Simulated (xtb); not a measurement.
Someone meant to run GFN2-xTB (xtb) on C$_{2}$H$_{2}$F, doublet, geometry from GFN2-xTB.

Here is a job for xtb.
```
$ xtb mol.xyz --gfn 2 --uhf 1 --json

# file mol.xyz
5

C      0.01269615     0.41171885    -0.01137087
C      1.19873388    -0.11100266    -0.02785296
F     -1.19104254    -0.12604551     0.03401395
H      1.37985501    -1.18518672    -0.00369633
H      2.07094770     0.51529918    -0.06708620

# file .CHRG
1
```

Output, abridged:

```
   ID    Z sym.   atoms
    1    6 C      1, 2
    2    9 F      3
    3    1 H      4, 5

           -------------------------------------------------
          |                Calculation Setup                |
           -------------------------------------------------

           -------------------------------------------------
          |                 G F N 2 - x T B                 |
           -------------------------------------------------

          ...................................................
          :                      SETUP                      :
          :.................................................:
          :  # basis functions                  14          :
          :  # atomic orbitals                  14          :
          :  # shells                            8          :
          :  # electrons                        16          :
          :  max. iterations                   250          :
          :  Hamiltonian                  GFN2-xTB          :
          :  restarted?                      false          :
          :  GBSA solvation                  false          :
          :  PC potential                    false          :
          :  electronic temp.          300.0000000     K    :
          :  accuracy                    1.0000000          :
          :  -> integral cutoff          0.2500000E+02      :
          :  -> integral neglect         0.1000000E-07      :
          :  -> SCF convergence          0.1000000E-05 Eh   :
          :  -> wf. convergence          0.1000000E-03 e    :
          :  Broyden damping             0.4000000          :
          :  net charge                          1          :
          :  unpaired electrons                  1          :
          ...................................................

 iter      E             dE          RMSdq      gap      omega  full diag
   1     -9.4277225 -0.942772E+01  0.721E+00    2.59       0.0  T
   2     -9.3539329  0.737896E-01  0.621E+00    1.85       1.0  T
   3     -9.4562091 -0.102276E+00  0.383E+00    2.41       1.0  T
   4     -9.4901865 -0.339773E-01  0.310E-01    2.07       1.0  T
   5     -9.4902929 -0.106423E-03  0.132E-01    2.09       1.0  T
   6     -9.4903158 -0.228613E-04  0.443E-02    2.10       1.0  T
   7     -9.4903172 -0.142117E-05  0.200E-02    2.10       2.2  T
   8     -9.4903172 -0.485468E-07  0.287E-03    2.10      15.6  T
   9     -9.4903172 -0.120483E-09  0.132E-03    2.10      33.9  T
[...]
         :: total energy              -9.380709128159 Eh    ::
[...]
        14                          0.3516758               9.5696
      -------------------------------------------------------------
                  HL-Gap            0.0771259 Eh            2.0987 eV
             Fermi-level           -0.7128048 Eh          -19.3964 eV

     #   Z          covCN         q      C6AA      α(0)
     1   6 C        1.765     0.342    23.656     7.864
     2   6 C        2.832    -0.055    29.349     8.878
     3   9 F        0.785     0.091     8.628     3.470
     4   1 H        0.925     0.349     0.580     1.191
     5   1 H        0.926     0.273     0.794     1.393

 Mol. C6AA /au·bohr⁶  :        218.327324
 Mol. C8AA /au·bohr⁸  :       5296.975352
 Mol. α(0) /au        :         22.795832

Wiberg/Mayer (AO) data.
largest (>0.10) Wiberg bond orders for each atom

 ---------------------------------------------------------------------------
     #   Z sym  total        # sym  WBO       # sym  WBO       # sym  WBO
 ---------------------------------------------------------------------------
     1   6 C    3.746 --     2 C    2.229     3 F    1.348     4 H    0.123
     2   6 C    3.931 --     1 C    2.229     5 H    0.846     4 H    0.697
                             3 F    0.160
     3   9 F    1.583 --     1 C    1.348     2 C    0.160
     4   1 H    0.878 --     2 C    0.697     1 C    0.123
     5   1 H    0.925 --     2 C    0.846
 ---------------------------------------------------------------------------

Topologies differ in total number of bonds
Writing topology from bond orders to xtbtopo.mol

molecular dipole:
                 x           y           z       tot (Debye)
 q only:        1.659      -0.260      -0.036
   full:        1.557       0.007      -0.040       3.960
molecular quadrupole (traceless):
                xx          xy          yy          xz          yz          zz
 q only:        5.621      -1.376      -1.150      -0.223      -0.054      -4.472
  q+dip:        5.435      -2.377       0.239      -0.222      -0.098      -5.674
   full:        4.283      -2.100       0.502      -0.177      -0.088      -4.785

           -------------------------------------------------
          | TOTAL ENERGY               -9.380709128159 Eh   |
          | GRADIENT NORM               0.154725344385 Eh/α |
          | HOMO-LUMO GAP               2.098703325166 eV   |
           -------------------------------------------------

normal termination of xtb
```

Diagnose this run.

A .CHRG file left from another job sets the charge, as no --chrg was typed. The run ends without an error, but with the wrong result: -9.38071 Eh against -9.89385 Eh for the correct input (322.0 kcal/mol). Signs: gap 2.10 eV in place of 3.76 eV; gradient norm 0.155 Eh/bohr in place of 0.000 Eh/bohr. Mend: delete the file or type --chrg.
```diff
-$ xtb mol.xyz --gfn 2 --uhf 1 --json
+$ xtb mol.xyz --gfn 2 --chrg 0 --uhf 1 --json
-# file .CHRG
-1
-
```
